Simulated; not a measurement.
Reactions of CH₇FOSi₂, SMILES `C[SiH2]O[SiH2]F`.

Isolated molecules relaxed with PBE0-D4/def2-TZVP; ΔE leaves out vibrations. CBS: MP2 limit from def2 TZ/QZ plus the TZ coupled-cluster correction, frozen cores. This one scheme is used for every species. Each species was taken in one conformer, which may not be the lowest.

Task: Order these by ΔE at CCSD(T)/CBS, lowest first. (Best estimate.)
A. `C[SiH2]O[SiH2]F` + `BNC` → `BN(C)[SiH2]F` + `C[SiH2]O`
B. `C[SiH2]O[SiH2]F` + `O=COCO` → `COCOC=O` + `F[SiH2]O[SiH3]`
C. `C[SiH2]O[SiH2]F` + H–F → `F[SiH2]O[SiH2]F` + CH₄
D. `C[SiH2]O[SiH2]F` + BH₃ → `B[SiH2]O[SiH2]F` + CH₄
E. `C[SiH2]O[SiH2]F` + `[NH2][AlH2]` → `F[SiH2][NH][AlH2]` + `C[SiH2]O`
F. `C[SiH2]O[SiH2]F` + `CC(=O)O` → `CC(=O)O[SiH2]F` + `C[SiH2]O`
G. `C[SiH2]O[SiH2]F` + H₂ → `F[SiH2]O[SiH3]` + CH₄
H. `C[SiH2]O[SiH2]F` + SiH₄ → `F[SiH2]O[SiH2][SiH3]` + CH₄

Result: C (-1.56 eV), G (-0.17 eV), H (+0.09 eV), D (+0.22 eV), F (+0.37 eV), E (+0.58 eV), A (+0.82 eV), B (+1.10 eV).

Largest T1 diagnostic: 0.015, for `O=COCO`.

Wall times of runs on species here: PBE0-D4/def2-TZVP vibrational analysis (16 runs), 0.15 s to 4.9 min each. They ran on 2 to 4 threads of various Arm Neoverse and Intel Xeon processors (where recorded). Some shared hosts; development build.
